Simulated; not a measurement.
The numbers below are computed, except where a source is named.
Bh IV, 104 electrons, occupied as [Rn] 5f13.5 6d4.5 (fractional occupations, a model configuration).

Level of theory: scalar-relativistic Kohn-Sham, LDA (Slater exchange, Perdew-Wang correlation), spin-polarised, spherical densities, point nucleus; open shells are filled with parallel spins first (spin-orbit coupling, left out, can overturn this in heavy ions) (a radial shooting solver on a logarithmic mesh with Libxc functionals).

Energy parts (hartree):
total: -41546.6024
kinetic: 53600.8848
electron-nucleus: -109423.3740
Hartree: 14881.6570
exchange-correlation: -605.7702

Orbitals (lengths in bohr, moments of r in powers of bohr; <r^-3> diverges for s and p1/2):
| orbital | occ. | eigenvalue (hartree) | <r^2> | <r^-3> | <r> |
|---|---|---|---|---|---|
| 1s down | 1 | -6273.188 | 0.0001634 | - | 0.01063 |
| 1s up | 1 | -6273.188 | 0.0001634 | - | 0.01063 |
| 2s up | 1 | -1249.990 | 0.002394 | - | 0.04465 |
| 2s down | 1 | -1249.985 | 0.002394 | - | 0.04465 |
| 2p up | 3 | -964.0693 | 0.002398 | 93390 | 0.04413 |
| 2p down | 3 | -964.0647 | 0.002398 | 93400 | 0.04413 |
| 3s up | 1 | -331.2017 | 0.01551 | - | 0.1162 |
| 3s down | 1 | -331.1957 | 0.01551 | - | 0.1162 |
| 3p up | 3 | -254.5080 | 0.01809 | 24100 | 0.1247 |
| 3p down | 3 | -254.5016 | 0.01809 | 24100 | 0.1247 |
| 3d up | 5 | -204.3437 | 0.01534 | 2256 | 0.1146 |
| 3d down | 5 | -204.3368 | 0.01534 | 2256 | 0.1146 |
| 4s up | 1 | -92.75691 | 0.06964 | - | 0.2484 |
| 4s down | 1 | -92.75000 | 0.06964 | - | 0.2484 |
| 4p up | 3 | -67.94243 | 0.08644 | 6846 | 0.2759 |
| 4p down | 3 | -67.93587 | 0.08643 | 6846 | 0.2759 |
| 4d up | 5 | -48.84316 | 0.09318 | 600.1 | 0.2848 |
| 4d down | 5 | -48.83574 | 0.09317 | 600.1 | 0.2848 |
| 4f up | 7 | -30.41791 | 0.08552 | 140.3 | 0.2721 |
| 4f down | 7 | -30.40966 | 0.08551 | 140.3 | 0.2721 |
| 5s up | 1 | -23.69988 | 0.2737 | - | 0.4947 |
| 5s down | 1 | -23.68052 | 0.2737 | - | 0.4947 |
| 5p up | 3 | -15.54848 | 0.3636 | 1891 | 0.5692 |
| 5p down | 3 | -15.52748 | 0.3635 | 1891 | 0.5691 |
| 5d up | 5 | -8.75074 | 0.4764 | 143.1 | 0.6482 |
| 5d down | 5 | -8.72784 | 0.4757 | 143.2 | 0.6478 |
| 6s up | 1 | -4.79084 | 1.216 | - | 1.045 |
| 6s down | 1 | -4.73839 | 1.204 | - | 1.040 |
| 6p up | 3 | -2.75746 | 1.931 | 333.9 | 1.313 |
| 6p down | 3 | -2.67523 | 1.902 | 342.7 | 1.303 |
| 5f up | 7 | -2.51870 | 0.8005 | 21.85 | 0.8245 |
| 5f down | 6.5 | -2.48407 | 0.7884 | 22.06 | 0.8191 |
| 6d up | 4.5 | -1.21585 | 3.947 | 14.40 | 1.865 |
| 6d down | 0 | -1.11086 | 4.028 | 14.54 | 1.878 |

The highest occupied level is 6d up at -33.085 eV. Spin moment in Bohr magnetons: 5.

Cost: the run behind this needed 0.38 s of wall time on one thread of Arm Neoverse V2. The host was shared with other jobs.
